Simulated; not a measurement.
The scandium ion Sc+, 20 electrons, occupied as [Ar] 3d1 4s1. Calculated with a radial shooting solver on a logarithmic mesh with Libxc functionals: Dirac Kohn-Sham, LDA (Slater exchange, Perdew-Wang correlation), spin-unpolarised, spherical densities, point nucleus; open shells are shared between the two j in proportion to 2j + 1; speed of light set to 116.481 atomic units (0.85 times the physical value, a model run).

Unscreened Slater integrals over Kohn-Sham orbitals (hartree). Large and small components are both included.

F0(4s1/2,4s1/2): 0.27068
F0(4s1/2,3d5/2): 0.32870
G2(4s1/2,3d5/2): 0.063194
F0(4s1/2,3d3/2): 0.32890
G2(4s1/2,3d3/2): 0.062836
F0(4s1/2,3p3/2): 0.34561
G1(4s1/2,3p3/2): 0.024242
F0(3d5/2,3d5/2): 0.54767
F2(3d5/2,3d5/2): 0.24507
F4(3d5/2,3d5/2): 0.15091
F0(3d5/2,3d3/2): 0.54865
F2(3d5/2,3d3/2): 0.24551
G2(3d5/2,3d3/2): 0.24540
G4(3d5/2,3d3/2): 0.15111
F0(3d5/2,3p3/2): 0.63802
F2(3d5/2,3p3/2): 0.29002
G1(3d5/2,3p3/2): 0.36092
G3(3d5/2,3p3/2): 0.21452
F0(3d3/2,3d3/2): 0.54962
F2(3d3/2,3d3/2): 0.24594
F0(3d3/2,3p3/2): 0.63941
F2(3d3/2,3p3/2): 0.29084
G1(3d3/2,3p3/2): 0.36195
G3(3d3/2,3p3/2): 0.21515
F0(3p3/2,3p3/2): 0.77189
F2(3p3/2,3p3/2): 0.38562

Time and hardware: the calculation behind this took 0.08 s on one thread (processor not recorded).
